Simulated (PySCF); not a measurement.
Molecule: SMILES C[Se](C)=O, C2H6OSe.

Structure with atom numbers: `[CH3:1][Se:2]([CH3:3])=[O:4]`. Hydrogens are named by the atom that carries them.

Geometry PBE0-D3(BJ)/def2-SVP throughout; GIAO in PySCF 2.14, gas phase, one conformer, non-relativistic; equivalent atoms averaged; basis pcSseg-2.

(1) How do the shifts δ (against TMS, Me2Se, H2O at the same level) depend on the functional? (ppm; last column core-seconds on shared hosts with different chips, so compare them loosely; the GGAs took longer than the global hybrids here, which isn't the general rule, and the cause wasn't traced)

(2) Which nucleus moves most, in ppm?

Answers

(1) 
```tsv
functional	kind	C1/C3	Se2	O4	H(C1)/H(C3)	core-s
HF	Hartree–Fock	33.0	706.5	25.2	1.87	18
LDA	LDA	44.1	851.6	142.6	1.97	38
PBE	GGA	41.7	796.2	133.2	1.91	50
BLYP	GGA	43.0	777.0	144.5	1.93	47
BP86	GGA	41.7	807.1	129.7	1.93	46
OPBE	GGA	38.3	786.5	114.1	1.89	44
KT2	GGA	40.0	763.5	127.2	1.89	44
KT3	GGA	38.9	735.3	125.1	1.87	42
B97-D	GGA	41.4	786.6	130.1	1.96	42
B3LYP	global hybrid	41.1	780.0	116.1	1.92	34
PBE0	global hybrid	39.2	792.4	98.7	1.90	32
mPW1PW91	global hybrid	39.2	792.5	98.1	1.90	32
WP04	global hybrid	39.6	736.1	115.8	1.90	26
B97-2	global hybrid	39.0	784.8	100.6	1.91	26
BHandHLYP	global hybrid	38.2	758.7	79.8	1.91	26
CAM-B3LYP	range-separated hybrid	40.5	785.5	98.3	1.92	36
wB97X-D	range-separated hybrid	38.9	789.1	88.0	1.88	30
LC-wPBE	range-separated hybrid	38.2	803.6	67.6	1.89	49
```

(2) Se2 (selenium bonded to 2 C, O): from 706.5 ppm with HF to 851.6 ppm with LDA. The smallest spread is 0.10 ppm, at H(C1)/H(C3). Proton shifts span only some 12 ppm, so a few tenths of a ppm matter as much there as several ppm in carbon.

Relativistic effects, spin–orbit coupling among them, are left out; they matter for Se and for the light atoms bonded to it.

Hardware for the timed runs behind this: one thread of Arm Neoverse V1 (where recorded). Some machines were shared with other jobs.
